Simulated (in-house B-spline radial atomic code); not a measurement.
Mt³⁺. Computed with a B-spline radial atomic code. Model: all-electron spherical atom, spin shells full or empty, radial basis limit, no spin-orbit coupling, Breit or QED, empty-state partial waves extrapolated as (l+1/2)^-4, RPA, G0W0 and static COHSEX of the highest shell as one setting changes (uncorrelated shells keep exact exchange).

Configuration taken from the isoelectronic series.

Empty levels are discrete states of a finite basis, so the steps are uneven.

Without the two-electron picture change, core correlation of heavy ions comes too large.

Given: element Mt; charge 3; filled core Rn; hamiltonian one-electron scalar X2C; mean-field start PBE0; highest l of empty states 9; nuclear rms radius 6.0196 fm; lowest nl shells left uncorrelated 14; highest mean-field shell 7s up; box radius 14.14 bohr.

Shell: 5f 7 7, 6d 5 0, 7s 1 0 (electrons up and down).

```csv
highest empty level kept (hartree),RPA correlation energy (hartree),G0W0 level (eV),G0W0 minus most complete (meV),COHSEX level (eV),linearised minus solved G0W0 (meV)
5.33,-0.97216,-40.801,330,-41.972,0.1
10.67,?,?,?,?,?
18.67,?,?,?,?,?
32,-1.5931,-41.089,41.7,-42.683,0
53.33,-1.6796,-41.107,23.3,-42.741,0
96,-1.7393,-41.123,7.3,-42.786,0
160,-1.7611,-41.128,2.3,-42.803,0
320,-1.771,-41.13,0.5,-42.809,0
640,-1.7724,-41.13,0.2,-42.81,0
1333.3,-1.7731,-41.131,0.1,-42.811,0
3200,-1.7733,-41.131,0,-42.811,0
10667,-1.7733,-41.131,0,-42.811,0
```

What follows for highest empty level kept = 18.67?

RPA correlation energy -1.4274 hartree; G0W0 level -41.034 eV; G0W0 minus most complete 96.5 meV; COHSEX level -42.54 eV; linearised minus solved G0W0 0 meV.

What follows for highest empty level kept = 10.67?

RPA correlation energy -1.2717 hartree; G0W0 level -40.953 eV; G0W0 minus most complete 177.4 meV; COHSEX level -42.331 eV; linearised minus solved G0W0 0 meV.

Cost: 12 timed runs behind this took 1.1 to 2.4 s of wall time each (median 1.5 s), on one thread of Intel Xeon 6975P-C (Granite Rapids). The hosts were shared with other jobs.
